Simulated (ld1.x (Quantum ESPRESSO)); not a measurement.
How hard is this As (Z = 33) TM potential?

As, norm-conserving Troullier–Martins (Kleinman–Bylander form), made with ld1.x (Quantum ESPRESSO) 7.5 (LDA (PZ), scalar-relativistic). Core [Ar], reference 3d10 4s2 4p2 (charge +1). Waves: 4s (bound): rc 1.40 bohr; 3d (bound): rc 1.25 bohr; 4p (bound): rc 1.80 bohr. Local part: the p channel. Core correction: none.

The pseudo-atom Hamiltonian at the reference potential is diagonalised in spherical Bessel functions j_l(qr) that vanish at 20 bohr, with q² up to the cutoff. All-electron valence levels (Ry): 4s -1.7351, 3d -3.7246, 4p -0.9955.

Problem. How do the lowest levels (Ry) of each channel move with the cutoff, and are there ghosts?

Solution.

| cutoff (Ry) | s #1 | s #2 | d #1 | p #1 | p #2 | f #1 | Σ f·Δε (mRy) |
| --- | --- | --- | --- | --- | --- | --- | --- |
| 8 | -1.6199 | -0.3350 | -0.2664 | -0.9841 | -0.2203 | -0.0510 | 34835.0 |
| 25 | -1.7221 | -0.3584 | -0.2739 | -0.9952 | -0.2220 | -0.0510 | 34533.8 |
| 50 | -1.7340 | -0.3615 | -0.3545 | -0.9955 | -0.2220 | -0.0510 | 33703.6 |
| 100 | -1.7350 | -0.3618 | -3.1890 | -0.9955 | -0.2220 | -0.0510 | 5355.7 |
| 180 | -1.7351 | -0.3618 | -3.7231 | -0.9955 | -0.2220 | -0.0510 | 14.7 |
| 400 | -1.7351 | -0.3618 | -3.7246 | -0.9955 | -0.2220 | -0.0510 | 0.0 |

Result: no extra level below or beside the all-electron valence levels (s, d, p, f tested); 10 mRy is reached at 200 Ry and 1 mRy at over 300 Ry.

2 of 9 tests not solved or not reliable.

The calculation behind this needed 2.8 s of wall time on one thread (processor not recorded).
